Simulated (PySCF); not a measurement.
**Ionisation energy along the 15-electron series**

Calculated with PySCF 2.14 and a two-component X2C-1e Hamiltonian (Gaussian nucleus, no Breit or QED terms), each ion in its own even-tempered basis scaled to its charge; GMP2 freezes 1s2 and drops the highest virtual spinors. Values in eV. NIST values: (m) measured, (s) semi-empirical, (t) theoretical.

| ion | configuration | GHF (spin-free) | GMP2 (spin-free) | GHF (screened spin-orbit) | GMP2 (screened spin-orbit) | NIST |
| --- | --- | --- | --- | --- | --- | --- |
| Md⁸⁶⁺ | [Ne] 3s2 3p3 | 13156.3 | 13157.2 | 12692.6 | 12693.5 | 12680 ± 240 (t) |
| Lr⁸⁸⁺ | [Ne] 3s2 3p3 | 13790.3 | 13791.2 | 13284.1 | 13285.1 | 13300 ± 300 (t) |

(1) Fill in the row of No⁸⁷⁺.

Results:

(1) configuration: [Ne] 3s2 3p3; GHF (spin-free): 13471.1; GMP2 (spin-free): 13471.9; GHF (screened spin-orbit): 12986.5; GMP2 (screened spin-orbit): 12987.4; NIST: 12980 ± 250 (t).
